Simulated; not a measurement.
The gradient vanishes at this geometry of ZnH2 (point group D∞h).

```xyz
3

Zn     0.0000     0.0000     0.0000
H      0.2505    -1.5186     0.0890
H     -0.2505     1.5186    -0.0890
```
Charge 0, spin multiplicity 1.

Question: Minimum or saddle, according to frozen-core CCSD(T)/def2-TZVP, unrestricted as run?

Answer: Minimum. Vibrational wavenumbers (cm⁻¹): 587, 587, 1862, 1889. No other multiplicity that converged ends lower. At this point <S²> of the reference = 0.00. Frozen core orbitals: 5, fewer than the noble-gas cores hold.
